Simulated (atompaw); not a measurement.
# Logarithmic derivatives: plutonium, PAW (atompaw)

Pu (Z = 94), PAW, made with atompaw 4.2.0.5 (PBE, scalar-relativistic). Core [Xe] 4f14 5d10, reference 5f6 6s2 6p6 6d0 7s2 7p0. Waves: 6s (bound): rc 2.50 bohr; 7s (bound): rc 3.00 bohr; 6p (bound): rc 2.55 bohr; 7p (bound, empty): rc 3.00 bohr; 6d (bound, empty): rc 3.00 bohr; 6d channel at 3.05 Ry: rc 3.00 bohr; 5f (bound): rc 3.00 bohr; 5f channel at 3 Ry: rc 3.00 bohr. Local part: troulliermartins scheme with l = 4 at 1 Ry, radius 2.45 bohr. Core correction: smooth core density matched at 1.75 bohr. Augmentation charge: gaussian compensation charge, radius 2.20 bohr; PAW radius 3.00 bohr; waves and projectors: custom polynom2 7 10 vanderbiltortho.

The phase is arctan(r·u′/u) with u = r·R(r), unwrapped; energies in Ry, scanned from -6 to 5 Ry. A pole is an energy at which the radial function vanishes at the test radius. The pseudo phase is shifted by a multiple of π to meet the all-electron one at the reference energy, and phase errors are pseudo minus all-electron; the curves can meet again beyond the range given. Levels narrower than the energy grid can be missing from the lists of poles.

For each channel, where are the poles, and over which energies does the pseudopotential scatter like the atom?

| channel | radius (bohr) | reference energy (Ry) | poles, all-electron | poles, pseudo | unbroken range about the reference energy with phases within 0.05 rad | phase error 1 Ry above the reference energy (rad) |
| --- | --- | --- | --- | --- | --- | --- |
| s | 3.01 | -0.28 | -3.56, 2.40 | -3.56, 0.56, 2.66 | below 0.1 | -2.514 |
| p | 3.01 | -0.07 | -1.43, 4.21 | -1.43, 1.77 | below 0.6 | -0.344 |
| d | 3.01 | -0.10 | 0.96 | 0.95 | below 4.8 | -0.002 |
| f | 3.01 | -0.14 | -0.04, 3.98 | -0.02, 4.29 | -0.2 to 0.0 | +0.143 |

Phases in the d channel:

```
E (Ry)  all-electron  pseudo
 -6.00         1.433   1.432
 -5.52         1.426   1.426
 -5.04         1.419   1.419
 -4.56         1.411   1.410
 -4.08         1.401   1.400
 -3.60         1.389   1.388
 -3.12         1.373   1.373
 -2.64         1.353   1.352
 -2.16         1.325   1.324
 -1.68         1.283   1.282
 -1.20         1.208   1.207
 -0.72         1.030   1.029
 -0.24         0.216   0.215
  0.24        -1.205  -1.206
  0.72        -1.504  -1.506
  1.20        -1.622  -1.624
  1.68        -1.705  -1.707
  2.16        -1.794  -1.796
  2.64        -1.934  -1.936
  3.12        -2.282  -2.282
  3.60        -3.423  -3.454
  4.08        -4.228  -4.268
  4.56        -4.460  -4.504
```

Time and hardware: the atompaw run behind this took 18 s of wall time on one thread (processor not recorded).
